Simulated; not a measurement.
Reaction: HSeF (SMILES [SeH]F) → HSe (SMILES [SeH], doublet) + F (doublet) (the F-Se bond breaks)
Each species at its own B3LYP-D3(BJ)/def2-TZVP minimum.

Property: bond dissociation energy (0 K, harmonic B3LYP-D3(BJ) zero-point energies), in kJ/mol. Radicals and triplets start from unrestricted determinants; spin-orbit coupling is neglected. Correlated methods leave the cores frozen (noble-gas shells, and filled d and f shells in the p block). No relativity. CBS(X,Y): correlation extrapolated as X^-3, Hartree-Fock from the larger set (Q,5: extrapolated as (X+1)exp(-9√X)). A bracket is a step between two methods taken in the basis named.

CCSD(T)/CBS(cc-pVQZ,cc-pV5Z) + [CCSDT(Q) - CCSD(T)]/cc-pVQZ + [CCSDTQ - CCSDT(Q)]/cc-pVDZ gives 337.4 kJ/mol.

### Question
What does PBE/def2-TZVPD give here, and how do the other levels compare?

### Answer
PBE gives 361.6 kJ/mol, 24.2 kJ/mol above it. Differences of the others: r2SCAN/def2-TZVPD -8.9; PBE0/def2-TZVPD -15.6; wB97M-V/def2-TZVPD -7.2; CCSD(T)/CBS(cc-pVQZ,cc-pV5Z) -0.3 kJ/mol. Nearer than PBE: r2SCAN/def2-TZVPD, PBE0/def2-TZVPD, wB97M-V/def2-TZVPD, CCSD(T)/CBS(cc-pVQZ,cc-pV5Z).
